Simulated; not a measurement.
The germanium ion Ge+, 31 electrons, occupied as [Ar] 3d10 4s2 4d1 (not the ground configuration). Calculated with a radial shooting solver on a logarithmic mesh with Libxc functionals: scalar-relativistic Kohn-Sham, SCAN, spin-unpolarised, spherical densities, finite nucleus; meta-GGA in the generalised Kohn-Sham scheme; Fermi nuclear charge, rms radius 4.0742 fm.

Local quantities along the radius. ELF = 1/(1 + alpha^2) is the electron localisation function; alpha = (tau - tau_W)/tau_unif compares the Pauli kinetic energy density with that of the uniform gas. tau is taken from the large components.

```
   r/bohr * ELF (the largest magnitude, 1, reaches the edge; | marks zero)
 0.002441 |                                                      *
 0.002841 |                                                      *
 0.003281 |                                                      *
  0.00379 |                                                      *
 0.004412 |                                                      *
 0.005095 |                                                      *
 0.005884 |                                                      *
  0.00685 |                                                      *
 0.007911 |                                                      *
  0.00921 |                                                      *
  0.01064 |                                                      *
  0.01228 |                                                      *
   0.0143 |                                                      *
  0.01651 |                                                      *
  0.01907 |                                                      *
   0.0222 |                                                     *
  0.02564 |                                                     *
  0.02985 |                                                    *
  0.03448 |                                                  *
  0.03982 |                                              *
  0.04635 |                                     *
  0.05353 |                           *
  0.06232 |                  *
  0.07197 |               *
  0.08312 |                 *
  0.09676 |                       *
   0.1117 |                                *
   0.1291 |                                       *
   0.1502 |                                           *
   0.1735 |                                           *
    0.202 |                                      *
   0.2333 |                           *
   0.2694 |                *
   0.3136 |           *
   0.3622 |                *
   0.4183 |                           *
    0.487 |                                     *
   0.5624 |                                         *
   0.6547 |                                         *
   0.7562 |                                       *
   0.8733 |                                *
    1.017 |                      *
    1.174 |              *
    1.367 |          *
    1.579 |           *
    1.823 |                *
    2.122 |                     *
    2.451 |                 *
    2.831 |      *
    3.295 | *
    3.806 |*
     4.43 |*
    5.117 |*
    5.909 |*
    6.879 |*
    7.945 |*
    9.175 *
    10.68 *
    12.34 *
    14.36 *
```

On this mesh the ELF has minima near r = 0.072, 0.31, 1.4 bohr, which separate the shells, and maxima near 0.17 (0.79), 0.65 (0.77), 2.1 (0.39).

Time and hardware: the calculation behind this took 0.13 s of wall time on one thread (processor not recorded).
